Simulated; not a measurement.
System: Sc2Cl6, net charge 0, singlet state. SMILES: [Cl][Sc]([Cl])[Cl].[Cl][Sc]([Cl])[Cl]
Geometry from a B3LYP-D3(BJ)/def2-TZVP optimisation:
```xyz
8

Sc     1.7801    -0.0260    -0.0071
Sc    -1.7801     0.0260     0.0071
Cl     0.0252     1.7256    -0.0042
Cl     2.9781    -0.0387     1.9201
Cl     2.9627    -0.0479    -1.9437
Cl    -0.0252    -1.7256     0.0042
Cl    -2.9627     0.0479     1.9437
Cl    -2.9781     0.0387    -1.9201
```

Computed values are from the program. Correlated levels leave the core frozen unless marked. UHF or UKS for open shells. Spin-orbit coupling is left out. Frozen are the shells of the preceding noble gas and the d and f shells that filled before the atom's block. No relativistic terms. CBS marks a two-point X^-3 extrapolation of the correlation energy; Hartree-Fock from the larger set. The bracket is a focal-point correction in the basis named.

Task: What is the total energy at CCSD(T)/CBS(def2-TZVPP,def2-QZVPP)?

Result: -4278.9822 Eh.

Task: What is the vertical triplet-singlet gap at RI-MP2/CBS(def2-TZVPPD,def2-QZVPPD)+[CCSD(T)-MP2]/def2-TZVPPD?

Result: 5.99 eV.

Task: What is the dipole moment at CCSD(T)/def2-SVPD?

Result: 0.00 D.

Task: What is the T1 diagnostic at CCSD/def2-QZVPP?

Result: 0.012.
